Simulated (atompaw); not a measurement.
## Pseudopotential generation for cadmium: PAW (atompaw), PBE, scalar-relativistic.

- Element: Cd
- Generator: atompaw 4.2.0.5
- Type: PAW
- Functional: PBE
- Relativity: scalar-relativistic
- Frozen core: [Kr]
- Valence charge: 12
- Reference configuration: 4d10 5s2 5p0
- Partial waves: 5s (bound): rc 2.45 bohr; 5s channel at 0.05 Ry: rc 2.10 bohr; 5p (bound, empty): rc 2.45 bohr; 5p channel at 0.45 Ry: rc 2.45 bohr; 4d (bound): rc 1.95 bohr; 4d channel at 3.65 Ry: rc 1.95 bohr
- Local potential: bessel scheme, radius 2.00 bohr
- Core correction: smooth core density matched at 2.15 bohr
- Augmentation charge: besselshape compensation charge, radius 2.30 bohr; PAW radius 2.45 bohr; waves and projectors: custom polynom2 7 10 vanderbiltortho

(1) Does the generator finish with these settings?

Answers

(1) No. atompaw 4.2.0.5 stopped with "atompaw: The overlap operator has at least one negative eigenvalue!": the overlap operator built from these waves and projectors is not positive definite.

Run time: the atompaw run behind this lasted 5.1 s of wall time on one thread (processor not recorded).
